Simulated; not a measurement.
A set of 12 reactions (ligand exchange), with CCSD(T)/CBS values in kJ/mol:

| reaction | ΔE |
| --- | --- |
| `BCC(F)Cl` + `[NH2][AlH][Cl]` → `B[NH][AlH][Cl]` + `CC(F)Cl` | -121.3 |
| `C[SiH2]OB[SiH3]` + `CNC` → `CN(C)B[SiH3]` + `C[SiH2]O` | -29.0 |
| `CB[CH](F)[AlH2]` + `C=N` → `C=NBC` + `F[CH2][AlH2]` | -73.9 |
| `F[SiH2]O[SiH3]` + `[SiH3]C#CS` → `[SiH3]C#CS[SiH3]` + `O[SiH2]F` | 41.7 |
| `F[SiH2]C[SiH](F)F` + `[NH2][AlH2]` → `F[SiH2][NH][AlH2]` + `C[SiH](F)F` | -69.2 |
| `[GeH3][NH][GeH3]` + `C[SiH2]O` → `C[SiH2][O][GeH3]` + `[NH2][GeH3]` | -29.1 |
| `C[S][K]` + H–F → `[F][K]` + CH₃SH | -35.3 |
| `[GaH2][I]` + HCl → `[Cl][GaH2]` + HI | 14.2 |
| `C[SiH2]B(F)F` + `[SH][Ti]([Cl])([Cl])[Cl]` → `C[SiH2][S][Ti]([Cl])([Cl])[Cl]` + `FBF` | -111.9 |
| `C[O][SnH]([Cl])[O][SiH3]` + HCl → `C[O][SnH]([Cl])[Cl]` + `O[SiH3]` | -42.8 |
| `O[SiH2]BO[SiH3]` + HI → `O[SiH2]I` + `BO[SiH3]` | -126.9 |
| `OBNCS` + H₂S → `OBS` + `NCS` | 49.5 |

Isolated molecules relaxed with PBE0-D4/def2-TZVP; ΔE leaves out vibrations. CCSD(T)/CBS adds triple-zeta CCSD(T) − MP2 to the extrapolated MP2 energy (def2 sets, frozen cores). This one scheme is used for every species. Functionals use def2-TZVPP. Elements past krypton have def2 core potentials. For Ga, Ge, I, K, Sn, Ti outer-core shells are correlated without core-valence functions, which leaves a few kJ/mol of doubt a bond. Scalar relativity is left out up to krypton. One conformer a species, not always the lowest. Close contacts that the SMILES don't draw, and that count in the energies: H···Al 1.99 Å in `B[NH][AlH][Cl]`.

(1) Give the mean, mean absolute and largest difference (level minus CCSD(T)/CBS, kJ/mol) for: PBE-D4, r2SCAN-D4, PBE0-D4, B2PLYP, PBE, PBE0, SCS-MP2/def2-TZVPP, CCSD/def2-TZVPP, CCSD(T)/def2-TZVPP, HF/def2-QZVPP, MP2/def2-QZVPP, SCS-MP2/def2-QZVPP, MP2/CBS(def2), CCSD/CBS(def2). (Best estimate.)

The largest T1 diagnostic in the set is 0.026, for `[SH][Ti]([Cl])([Cl])[Cl]` (customary mark 0.02).

CCSD(T)/CBS is a level of theory with its own doubt, and the functionals carry their triple-zeta basis error, so these figures describe this set and don't rank the functionals.

Answers

(1) Computed: 
```json
{"level": "PBE-D4", "mean": "-0.8", "mean absolute": "6.6", "largest": "-16.0"}
{"level": "r2SCAN-D4", "mean": "-1.8", "mean absolute": "4.1", "largest": "8.5"}
{"level": "PBE0-D4", "mean": "-0.4", "mean absolute": "4.0", "largest": "-10.5"}
{"level": "B2PLYP", "mean": "-1.7", "mean absolute": "5.4", "largest": "-18.2"}
{"level": "PBE", "mean": "-1.1", "mean absolute": "8.2", "largest": "25.4"}
{"level": "PBE0", "mean": "-0.7", "mean absolute": "5.7", "largest": "19.3"}
{"level": "SCS-MP2/def2-TZVPP", "mean": "-0.8", "mean absolute": "3.1", "largest": "-7.8"}
{"level": "CCSD/def2-TZVPP", "mean": "2.2", "mean absolute": "4.7", "largest": "9.6"}
{"level": "CCSD(T)/def2-TZVPP", "mean": "1.8", "mean absolute": "2.9", "largest": "8.7"}
{"level": "HF/def2-QZVPP", "mean": "-0.3", "mean absolute": "15.4", "largest": "-43.8"}
{"level": "MP2/def2-QZVPP", "mean": "-2.9", "mean absolute": "3.8", "largest": "-15.9"}
{"level": "SCS-MP2/def2-QZVPP", "mean": "-2.0", "mean absolute": "3.5", "largest": "-8.5"}
{"level": "MP2/CBS(def2)", "mean": "-3.6", "mean absolute": "4.6", "largest": "-17.9"}
{"level": "CCSD/CBS(def2)", "mean": "0.4", "mean absolute": "2.6", "largest": "-7.1"}
```

Wall times of runs on species here (2 to 15 atoms): PBE-D4/def2-TZVPP single point (45 runs), 0.2 to 12 s each on 2 to 4 threads, plus one NVIDIA H100 GPU for 2 of the runs; PBE0-D4/def2-TZVPP single point (45 runs), 0.15 to 14 s each on 2 to 4 threads, plus one NVIDIA H100 GPU for 2 of the runs; CCSD(T)/def2-QZVPP single point (11 runs), 0.75 to 77 s each on 2 to 4 threads, plus one NVIDIA H100 GPU for one of the runs; MP2/def2-QZVPP single point (34 runs), 4.2 to 34 s each on 2 to 4 threads, plus one NVIDIA H100 GPU for 2 of the runs; CCSD(T)/def2-TZVPP single point (45 runs), 0.25 s to 10 min each on 2 to 4 threads, plus one NVIDIA H100 GPU for 3 of the runs; PBE0-D4/def2-TZVP vibrational analysis (37 runs), 1.2 s to 3.7 min each on 2 to 4 threads, plus one NVIDIA H100 GPU for one of the runs. They ran on various AMD EPYC, Arm Neoverse and Intel Xeon processors (where recorded). Some hosts and some GPUs were shared with other jobs. The program was a development build.
